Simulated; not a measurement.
Nudged elastic band run: CH8B2SSi

The input (input.yaml):

```yaml
crystal:
  periodic: [false, false, false]
  atoms:
    - { symbol: C, position_ang: [-0.373998, 0.736787, 1.532739] }
    - { symbol: B, position_ang: [0.185945, 0.188181, 0.167826] }
    - { symbol: Si, position_ang: [0.312252, -1.848551, -0.065512] }
    - { symbol: B, position_ang: [0.676261, 1.111295, -1.106972] }
    - { symbol: S, position_ang: [-0.404811, 1.723793, -2.457302] }
    - { symbol: H, position_ang: [-1.476763, 0.703673, 1.436314] }
    - { symbol: H, position_ang: [-0.106246, 1.775683, 1.756675] }
    - { symbol: H, position_ang: [-0.141471, 0.103224, 2.398999] }
    - { symbol: H, position_ang: [-0.615973, -2.592577, 0.865157] }
    - { symbol: H, position_ang: [1.720493, -2.264911, 0.297166] }
    - { symbol: H, position_ang: [0.061858, -2.339212, -1.468297] }
    - { symbol: H, position_ang: [1.817632, 1.434913, -1.278657] }
    - { symbol: H, position_ang: [-1.634679, 1.232902, -2.063336] }
basis:
  gaussian: { orbitals: "6-31G" }
hamiltonian:
  xc: r2scan
neb:
  order_check: false
  images: 5
  f_tol: 0.03
  max_iterations: 33
  final_atoms:
    - { symbol: C, position_ang: [-0.43852706, 0.73245333, 1.55070259] }
    - { symbol: B, position_ang: [-0.2685903, 0.15015792, 0.10001467] }
    - { symbol: Si, position_ang: [0.24949881, -1.82731907, -0.09656449] }
    - { symbol: B, position_ang: [-0.48780605, 0.96799463, -1.31332029] }
    - { symbol: S, position_ang: [0.8535211, 1.78580086, -2.26415721] }
    - { symbol: H, position_ang: [-1.49366798, 0.52967262, 1.81968419] }
    - { symbol: H, position_ang: [-0.3028156, 1.81795206, 1.6260769] }
    - { symbol: H, position_ang: [0.16335649, 0.2317906, 2.31973192] }
    - { symbol: H, position_ang: [-0.15880285, -2.65766503, 1.09609972] }
    - { symbol: H, position_ang: [1.76142562, -1.870671, -0.1620864] }
    - { symbol: H, position_ang: [-0.25524922, -2.50522946, -1.3420938] }
    - { symbol: H, position_ang: [-1.54163214, 1.04787736, -1.8782752] }
    - { symbol: H, position_ang: [1.93978916, 1.56238519, -1.4410126] }
  initial_path:
    images:
      - { positions_ang: [[-0.373998, 0.736787, 1.532739], [0.185945, 0.188181, 0.167826], [0.312252, -1.848551, -0.065512], [0.676261, 1.111295, -1.106972], [-0.404811, 1.723793, -2.457302], [-1.476763, 0.703673, 1.436314], [-0.106246, 1.775683, 1.756675], [-0.141471, 0.103224, 2.398999], [-0.615973, -2.592577, 0.865157], [1.720493, -2.264911, 0.297166], [0.061858, -2.339212, -1.468297], [1.817632, 1.434913, -1.278657], [-1.634679, 1.232902, -2.063336]] }
      - { positions_ang: [[-0.46508411, 0.6936644, 1.47208042], [0.13508051, 0.12993206, 0.13917865], [0.38217388, -1.85025746, -0.01672895], [0.59739896, 1.05582726, -1.16126243], [-0.30905022, 2.06512419, -2.08577848], [-1.54774607, 0.82086444, 1.30305286], [-0.08988646, 1.68060661, 1.75294213], [-0.3585363, 0.03816939, 2.30894936], [-0.35232482, -2.54727157, 1.04732469], [1.81898308, -2.16229218, 0.17936371], [-0.00106883, -2.4102293, -1.30943318], [1.51976542, 1.1072365, -1.57760994], [-1.30920504, 1.34382566, -2.03727883]] }
      - { positions_ang: [[-0.55617022, 0.6505418, 1.41142183], [0.08421602, 0.07168311, 0.11053131], [0.45209575, -1.85196392, 0.03205409], [0.51853692, 1.00035951, -1.21555286], [-0.21328944, 2.40645538, -1.71425496], [-1.61872915, 0.93805588, 1.16979173], [-0.07352692, 1.58553023, 1.74920926], [-0.5756016, -0.02688521, 2.21889971], [-0.08867663, -2.50196613, 1.22949238], [1.91747316, -2.05967336, 0.06156143], [-0.06399566, -2.4812466, -1.15056937], [1.22189883, 0.77956, -1.87656289], [-0.98373108, 1.45474933, -2.01122166]] }
      - { positions_ang: [[-0.64725633, 0.60741919, 1.35076325], [0.03335152, 0.01343417, 0.08188396], [0.52201763, -1.85367038, 0.08083714], [0.43967488, 0.94489177, -1.2698433], [-0.11752865, 2.74778657, -1.34273145], [-1.68971222, 1.05524732, 1.03653059], [-0.05716737, 1.49045384, 1.74547639], [-0.7926669, -0.09193982, 2.12885007], [0.17497155, -2.4566607, 1.41166007], [2.01596324, -1.95705454, -0.05624086], [-0.12692248, -2.55226391, -0.99170555], [0.92403225, 0.45188349, -2.17551583], [-0.65825712, 1.56567299, -1.98516448]] }
      - { positions_ang: [[-0.5776799, 0.64909724, 1.4174097], [-0.06729575, 0.05900875, 0.08792753], [0.43117802, -1.84488661, 0.02170326], [0.13051457, 0.95259272, -1.28433563], [0.2061546, 2.42712467, -1.64987337], [-1.62436414, 0.88005575, 1.29758179], [-0.13905012, 1.59961991, 1.70567656], [-0.47399243, 0.01597032, 2.19247735], [0.06371342, -2.52366214, 1.30647329], [1.93111737, -1.92826003, -0.09152271], [-0.16969806, -2.53658576, -1.10850164], [0.10214412, 0.65054812, -2.07643562], [0.20775831, 1.56457706, -1.80378052]] }
      - { positions_ang: [[-0.50810348, 0.69077528, 1.48405614], [-0.16794302, 0.10458334, 0.0939711], [0.34033842, -1.83610284, -0.03743061], [-0.17864574, 0.96029367, -1.29882796], [0.52983785, 2.10646276, -1.95701529], [-1.55901606, 0.70486419, 1.55863299], [-0.22093286, 1.70878599, 1.66587673], [-0.15531797, 0.12388046, 2.25610464], [-0.04754472, -2.59066359, 1.2012865], [1.84627149, -1.89946552, -0.12680455], [-0.21247364, -2.52090761, -1.22529772], [-0.71974401, 0.84921274, -1.97735541], [1.07377374, 1.56348112, -1.62239656]] }
      - { positions_ang: [[-0.43852706, 0.73245333, 1.55070259], [-0.2685903, 0.15015792, 0.10001467], [0.24949881, -1.82731907, -0.09656449], [-0.48780605, 0.96799463, -1.31332029], [0.8535211, 1.78580086, -2.26415721], [-1.49366798, 0.52967262, 1.81968419], [-0.3028156, 1.81795206, 1.6260769], [0.16335649, 0.2317906, 2.31973192], [-0.15880285, -2.65766503, 1.09609972], [1.76142562, -1.870671, -0.1620864], [-0.25524922, -2.50522946, -1.3420938], [-1.54163214, 1.04787736, -1.8782752], [1.93978916, 1.56238519, -1.4410126]] }
```

Run as:

```bash
$ dft run input.yaml --threads 1 --pin off --max-ram 2048MiB --backend cpu --events-out ev --progress --plain --runs-dir out
```

Output, in part (warnings, iteration lines):

```
NEB end point (image 0): max|allowed force component| = 1.636e-2 eV/Å (the criterion of neb.relax_end_points is 1.000e-2)
NEB end point (image 6): max|allowed force component| = 5.833e-3 eV/Å (the criterion of neb.relax_end_points is 1.000e-2)
NEB iter   1: max|band force component| = 5.701e1 eV/Å  barrier→ = 21.7721 eV  barrier← = 21.7835 eV  Δτ_max = 0.2000 Å  (170 SCF iters)
NEB iter   2: max|band force component| = 2.513e1 eV/Å  barrier→ = 9.4161 eV  barrier← = 9.4275 eV  Δτ_max = 0.1991 Å  (136 SCF iters)
NEB iter   3: max|band force component| = 1.224e1 eV/Å  barrier→ = 5.6270 eV  barrier← = 5.6385 eV  Δτ_max = 0.2000 Å  (143 SCF iters)
NEB iter   4: max|band force component| = 4.625e0 eV/Å  barrier→ = 3.3465 eV  barrier← = 3.3579 eV  Δτ_max = 0.1971 Å  (141 SCF iters)
NEB iter   5: max|band force component| = 3.047e0 eV/Å  barrier→ = 2.4063 eV  barrier← = 2.4178 eV  Δτ_max = 0.2000 Å  (139 SCF iters)
NEB iter   6: max|band force component| = 1.623e0 eV/Å  barrier→ = 1.8970 eV  barrier← = 1.9084 eV  Δτ_max = 0.2000 Å  (137 SCF iters)
NEB iter   7: max|band force component| = 1.467e0 eV/Å  barrier→ = 1.5703 eV  barrier← = 1.5817 eV  Δτ_max = 0.1993 Å  (136 SCF iters)
NEB iter   8: max|band force component| = 1.963e0 eV/Å  barrier→ = 1.1774 eV  barrier← = 1.1888 eV  Δτ_max = 0.0992 Å  (136 SCF iters)
NEB iter   9: max|band force component| = 1.849e0 eV/Å  barrier→ = 0.9703 eV  barrier← = 0.9817 eV  Δτ_max = 0.1004 Å  (127 SCF iters)
NEB iter  10: max|band force component| = 1.424e0 eV/Å  barrier→ = 0.6969 eV  barrier← = 0.7083 eV  Δτ_max = 0.1992 Å  (131 SCF iters)
NEB iter  11: max|band force component| = 1.723e0 eV/Å  barrier→ = 0.5068 eV  barrier← = 0.5182 eV  Δτ_max = 0.1001 Å  (134 SCF iters)
NEB iter  12: max|band force component| = 5.484e-1 eV/Å  barrier→ = 0.4677 eV  barrier← = 0.4792 eV  Δτ_max = 0.1978 Å  (129 SCF iters)
NEB iter  13: max|band force component| = 5.740e-1 eV/Å  barrier→ = 0.4154 eV  barrier← = 0.4268 eV  Δτ_max = 0.1004 Å  (132 SCF iters)
NEB iter  14: max|band force component| = 3.281e-1 eV/Å  barrier→ = 0.3726 eV  barrier← = 0.3840 eV  CI = image 2  Δτ_max = 0.0999 Å  (124 SCF iters)
NEB iter  15: max|band force component| = 2.477e-1 eV/Å  barrier→ = 0.3719 eV  barrier← = 0.3834 eV  CI = image 2  Δτ_max = 0.1011 Å  (122 SCF iters)
NEB iter  16: max|band force component| = 3.790e-1 eV/Å  barrier→ = 0.3967 eV  barrier← = 0.4081 eV  CI = image 2  Δτ_max = 0.1001 Å  (128 SCF iters)
NEB iter  17: max|band force component| = 4.675e-1 eV/Å  barrier→ = 0.4025 eV  barrier← = 0.4140 eV  CI = image 2  Δτ_max = 0.1995 Å  (127 SCF iters)
NEB iter  18: max|band force component| = 5.905e-1 eV/Å  barrier→ = 0.4524 eV  barrier← = 0.4638 eV  CI = image 2  Δτ_max = 0.1965 Å  (131 SCF iters)
NEB iter  19: max|band force component| = 5.125e-1 eV/Å  barrier→ = 0.4851 eV  barrier← = 0.4966 eV  CI = image 2  Δτ_max = 0.1998 Å  (127 SCF iters)
NEB iter  20: max|band force component| = 6.958e-1 eV/Å  barrier→ = 0.4943 eV  barrier← = 0.5057 eV  CI = image 2  Δτ_max = 0.2000 Å  (128 SCF iters)
NEB iter  21: max|band force component| = 7.599e-1 eV/Å  barrier→ = 0.4607 eV  barrier← = 0.4721 eV  CI = image 2  Δτ_max = 0.2000 Å  (127 SCF iters)
NEB iter  22: max|band force component| = 7.552e-1 eV/Å  barrier→ = 0.4751 eV  barrier← = 0.4865 eV  CI = image 2  Δτ_max = 0.2000 Å  (129 SCF iters)
NEB iter  23: max|band force component| = 6.627e-1 eV/Å  barrier→ = 0.4174 eV  barrier← = 0.4289 eV  CI = image 2  Δτ_max = 0.2000 Å  (128 SCF iters)
NEB iter  24: max|band force component| = 5.945e-1 eV/Å  barrier→ = 0.4231 eV  barrier← = 0.4345 eV  CI = image 2  Δτ_max = 0.1975 Å  (128 SCF iters)
NEB iter  25: max|band force component| = 5.620e-1 eV/Å  barrier→ = 0.4847 eV  barrier← = 0.4961 eV  CI = image 2  Δτ_max = 0.1964 Å  (123 SCF iters)
NEB iter  26: max|band force component| = 6.357e-1 eV/Å  barrier→ = 0.6702 eV  barrier← = 0.6816 eV  CI = image 2  Δτ_max = 0.1993 Å  (122 SCF iters)
NEB iter  27: max|band force component| = 1.067e0 eV/Å  barrier→ = 0.9009 eV  barrier← = 0.9123 eV  CI = image 2  Δτ_max = 0.0993 Å  (129 SCF iters)
NEB iter  28: max|band force component| = 1.064e0 eV/Å  barrier→ = 0.8870 eV  barrier← = 0.8984 eV  CI = image 2  Δτ_max = 0.1970 Å  (127 SCF iters)
NEB iter  29: max|band force component| = 1.097e0 eV/Å  barrier→ = 0.8148 eV  barrier← = 0.8262 eV  CI = image 2  Δτ_max = 0.2000 Å  (129 SCF iters)
NEB iter  30: max|band force component| = 1.186e0 eV/Å  barrier→ = 0.7585 eV  barrier← = 0.7700 eV  CI = image 2  Δτ_max = 0.1989 Å  (127 SCF iters)
NEB iter  31: max|band force component| = 1.098e0 eV/Å  barrier→ = 0.8096 eV  barrier← = 0.8210 eV  CI = image 2  Δτ_max = 0.1995 Å  (126 SCF iters)
NEB iter  32: max|band force component| = 1.211e0 eV/Å  barrier→ = 0.9854 eV  barrier← = 0.9968 eV  CI = image 2  Δτ_max = 0.1979 Å  (122 SCF iters)
NEB iter  33: max|band force component| = 1.186e0 eV/Å  barrier→ = 1.0626 eV  barrier← = 1.0740 eV  CI = image 2  Δτ_max = 0.1997 Å  (116 SCF iters)
Error: NEB band did not converge after 33 iterations: max|band force component| = 1.19e0 eV/Å (threshold 3.0e-2); raise `neb.max_iterations` in a new run, which can start from the last band evaluated (`neb.initial_path`, with `crystal.atoms` and `neb.final_atoms` set to its first and last images), …
```

The run ended unconverged. The band didn't meet its force threshold, so its energies are provisional: the largest band force was still 1.19 eV/Å, and over the last iterations the top moved between 0.81 and 1.06 eV. Neighbouring images lie up to 3.7 Å apart, so the band is torn or far too coarse. Limits of this set-up: no polarisation functions.

Final band:

```csv
image,path coordinate (Å),energy (kcal/mol)
0,0.00,0.0
1,3.73,2.3
2,7.46,24.5
3,9.72,3.2
4,11.98,0.4
5,14.24,0.0
6,16.50,-0.3
```

Time of the run: 15 min on 1 thread of Arm Neoverse V2, on a shared host, peak memory 0.15 GiB.
